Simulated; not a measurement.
```yaml
crystal:
  periodic: [false, false, false]
  atoms:
    - {symbol: C, position_ang: [1.237614, -2.791124, -0.384954]}
    - {symbol: O, position_ang: [0.473569, -1.735271, -0.875327]}
    - {symbol: W, position_ang: [-0.044690, -0.016922, -0.404054]}
    - {symbol: O, position_ang: [-1.600957, 0.106034, -1.524714]}
    - {symbol: F, position_ang: [-0.357179, 1.754114, 0.277257]}
    - {symbol: O, position_ang: [-1.249769, -0.544344, 0.965486]}
    - {symbol: C, position_ang: [-2.424002, 0.002542, 1.467955]}
    - {symbol: O, position_ang: [1.378611, -0.039368, 0.844088]}
    - {symbol: C, position_ang: [1.545405, 0.512780, 2.112509]}
    - {symbol: O, position_ang: [0.813523, 0.837724, -1.816309]}
    - {symbol: C, position_ang: [0.527820, 1.974501, -2.574127]}
    - {symbol: H, position_ang: [1.939212, -2.416722, 0.368461]}
    - {symbol: H, position_ang: [1.791073, -3.253334, -1.206043]}
    - {symbol: H, position_ang: [0.582854, -3.539811, 0.071133]}
    - {symbol: H, position_ang: [-2.482771, -0.068949, -1.192351]}
    - {symbol: H, position_ang: [-2.325483, 1.087074, 1.583879]}
    - {symbol: H, position_ang: [-2.647577, -0.447384, 2.438966]}
    - {symbol: H, position_ang: [-3.275711, -0.203998, 0.803370]}
    - {symbol: H, position_ang: [1.356971, 1.590538, 2.086756]}
    - {symbol: H, position_ang: [2.565631, 0.329046, 2.459110]}
    - {symbol: H, position_ang: [0.841371, 0.052245, 2.816205]}
    - {symbol: H, position_ang: [1.324765, 2.123561, -3.305897]}
    - {symbol: H, position_ang: [-0.427541, 1.837582, -3.090732]}
    - {symbol: H, position_ang: [0.457269, 2.849478, -1.920649]}
basis:
  gaussian: {orbitals: def2-TZVPD}
hamiltonian: {xc: {name: B3LYP5}}
output: {forces: true}
```

```sh
$ dft run in.yaml --threads 4 --pin off --events-out ev --progress --plain --max-ram 66560MiB --backend cuda --devices 0, --max-vram 37GiB
```

It prints (some lines left out):

```
Functional definition: B3LYP5
2882 factors; their error is unknown
mean field evaluation 1: about -19109.0832 eV, gradient 1.4e2 eV
mean field evaluation 2: about -18944.7034 eV, gradient 3.3e2 eV
mean field evaluation 4: about -19140.5611 eV, gradient 2.7e1 eV
mean field evaluation 8: about -19141.9059 eV, gradient 4.4e-1 eV
mean field evaluation 16: about -19141.8965 eV, gradient 6.8e-3 eV
mean field -19141.89652716 eV, -703.4517225295 hartree, gradient 1.8e-5 eV, S^2 0.000000; 0 other end points of the search recorded, 0 dependent functions left out
reference -19141.89696404 eV, -703.4517385848 hartree; 50, 50 occupied and 498, 498 virtual orbitals, 2882 factors
Total energy: -19141.89696404 eV, -703.4517385848 hartree
Atom 0 at     1.237614    -2.791124    -0.384954 Å, force     0.206311    -0.323726     0.101225 eV/Å
Atom 1 at     0.473569    -1.735271    -0.875327 Å, force    -0.032946    -0.218249    -0.243734 eV/Å
Atom 2 at    -0.044690    -0.016922    -0.404054 Å, force     0.072517    -0.124195    -0.031630 eV/Å
Atom 3 at    -1.600957     0.106034    -1.524714 Å, force    -0.295455     0.038071    -0.320509 eV/Å
Atom 4 at    -0.357179     1.754114     0.277257 Å, force    -0.085178     0.449646     0.150763 eV/Å
Atom 5 at    -1.249769    -0.544344     0.965486 Å, force    -0.030176    -0.236623     0.202708 eV/Å
Atom 6 at    -2.424002     0.002542     1.467955 Å, force    -0.353342     0.113418     0.201180 eV/Å
Atom 7 at     1.378611    -0.039368     0.844088 Å, force     0.303215    -0.099483     0.021663 eV/Å
Atom 8 at     1.545405     0.512780     2.112509 Å, force     0.105653     0.141300     0.365984 eV/Å
Atom 9 at     0.813523     0.837724    -1.816309 Å, force     0.292551    -0.018397    -0.210269 eV/Å
Atom 10 at     0.527820     1.974501    -2.574127 Å, force    -0.031973     0.314698    -0.249600 eV/Å
Atom 11 at     1.939212    -2.416722     0.368461 Å, force    -0.005274    -0.031392    -0.020524 eV/Å
Atom 12 at     1.791073    -3.253334    -1.206043 Å, force     0.000148    -0.010548     0.017903 eV/Å
Atom 13 at     0.582854    -3.539811     0.071133 Å, force     0.018792    -0.008668    -0.005010 eV/Å
Atom 14 at    -2.482771    -0.068949    -1.192351 Å, force    -0.178663    -0.023787    -0.003217 eV/Å
Atom 15 at    -2.325483     1.087074     1.583879 Å, force    -0.021494    -0.024088     0.012783 eV/Å
Atom 16 at    -2.647577    -0.447384     2.438966 Å, force    -0.012479     0.011009    -0.004079 eV/Å
Atom 17 at    -3.275711    -0.203998     0.803370 Å, force     0.002274     0.006318     0.013329 eV/Å
Atom 18 at     1.356971     1.590538     2.086756 Å, force     0.018179    -0.016598     0.020938 eV/Å
Atom 19 at     2.565631     0.329046     2.459110 Å, force    -0.011764     0.009832     0.011535 eV/Å
Atom 20 at     0.841371     0.052245     2.816205 Å, force     0.023136     0.013064     0.007652 eV/Å
Atom 21 at     1.324765     2.123561    -3.305897 Å, force    -0.015831     0.013448     0.001130 eV/Å
Atom 22 at    -0.427541     1.837582    -3.090732 Å, force     0.026380     0.023761    -0.010045 eV/Å
Atom 23 at     0.457269     2.849478    -1.920649 Å, force     0.005421     0.001189    -0.030176 eV/Å
Dipole moment:    -0.086518    -0.230122     0.233531 e Å
```

Run time 20 s (4 threads of an AMD EPYC 7R13 on a shared host and a share of an NVIDIA H100 80 GB); peak host memory 1.3 GiB.
